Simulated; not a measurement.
Start from `[BH2][Al]([CH3])[NH2]` and change one atom or group to get `[CH3][Al]([NH2])[OH]`.

PBE0-D4/def2-TZVP geometries, multiplicity 1. Each molecule was computed in one conformer, which needn't be the lowest.

| property | `[BH2][Al]([CH3])[NH2]` |
| --- | --- |
| LUMO energy (ωB97M-V/def2-TZVPP) / eV | -0.21 |
| HOMO energy (PBE/def2-TZVPP) / eV | -5.91 |
| LUMO energy (PBE/def2-TZVPP) / eV | -3.15 |
| HOMO–LUMO gap (PBE0/def2-TZVPP) / eV | 4.97 |
| HOMO–LUMO gap (PBE/def2-TZVPP) / eV | 2.76 |
| size of the dipole moment (ωB97M-V/def2-TZVPP) / D | 0.88 |

**Question.** Give the same properties after the change, and the shifts. (Estimate.)

**Answer.** Computed: 
```csv
property,`[CH3][Al]([NH2])[OH]`,shift
LUMO energy (ωB97M-V/def2-TZVPP) / eV,1.56,1.77
HOMO energy (PBE/def2-TZVPP) / eV,-5.84,0.07
LUMO energy (PBE/def2-TZVPP) / eV,-0.66,2.49
HOMO–LUMO gap (PBE0/def2-TZVPP) / eV,7.41,2.44
HOMO–LUMO gap (PBE/def2-TZVPP) / eV,5.18,2.42
size of the dipole moment (ωB97M-V/def2-TZVPP) / D,1.82,0.94
```

With PBE0 the HOMO falls by 0.17 eV and the LUMO rises by 2.26 eV, so the gap widens by about 2.43 eV. PBE moves the HOMO by 0.07 eV and ωB97M-V by -0.44 eV. The zero-point energy changes by -14.6 kJ/mol with -3 modes. Dipoles are sizes alone; their direction can turn.

Positive LUMOs are unbound, so they and the gaps depend on the basis.

Wall-clock times of runs on species here (10 to 11 atoms): PBE0-D4/def2-TZVPP single point (2 runs), 2.7 to 2.8 s each; B97M-V/def2-TZVPP single point (2 runs), 7 to 8.5 s each; PBE0-D4/def2-TZVP relaxation (2 runs), 21 to 53 s each; PBE0-D4/def2-TZVP vibrational analysis (2 runs), 2.2 min each. They ran on 2 threads of Intel Xeon Platinum 8375C (where recorded). Some hosts were shared with other jobs. The program was a development build.
